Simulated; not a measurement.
Consider the formal exchange of groups at the Se–C bond: `[F][Zn][CH2][SeH]` + `CNC` → `CNC[SeH]` + `[CH3][Zn][F]`.

Calculated with an electronic-structure code (gas phase, PBE0-D4/def2-TZVP geometries, no zero-point term in ΔE). CBS: MP2 limit from def2 TZ/QZ plus the TZ coupled-cluster correction, frozen cores. DFT in def2-TZVPP. B3LYP here is the variant with VWN-RPA as its local correlation; programs differ in this. For Se outer-core shells are correlated without core-valence functions, which leaves a few kJ/mol of doubt a bond. Scalar relativity is left out up to krypton. One conformer a species, not always the lowest.

```
             level  ΔE (kcal/mol)
            PBE-D4           -3.6
           PBE0-D4           -3.0
          B3LYP-D4           -3.2
            B2PLYP           -2.9
   CCSD/def2-TZVPP           -2.5
     HF/def2-QZVPP           -1.0
SCS-MP2/def2-QZVPP           -2.4
     MP2/CBS(def2)           -3.0
```

(1) What does CCSD(T)/CBS give? (Best estimate.)

Largest T1 diagnostic among the species: 0.016.

Results:

(1) The calculation gave: -2.6 kcal/mol. The listed levels differ from it by -1.0, -0.4, -0.6, -0.3, 0.1, 1.6, 0.2, -0.4 kcal/mol.

In def2-TZVPP, CCSD(T) changes the Hartree–Fock value by −1.5 kcal/mol (the triples alone add −0.2 kcal/mol) and MP2 changes it by −1.9 kcal/mol.

CCSD(T)/CBS has its own doubt, a few kJ/mol and more with outer-core shells, so smaller differences from it don't rank the levels.

Wall-clock times of runs on species here (6 to 11 atoms): PBE-D4/def2-TZVPP single point (4 runs), 0.95 to 2.9 s each; PBE0-D4/def2-TZVP vibrational analysis (3 runs), 15 s to 2.5 min each. They ran on 2 to 4 threads of Intel Xeon 6975P-C or Intel Xeon Platinum 8375C (where recorded). Some hosts were shared, so the times are rough. The program was a development build.
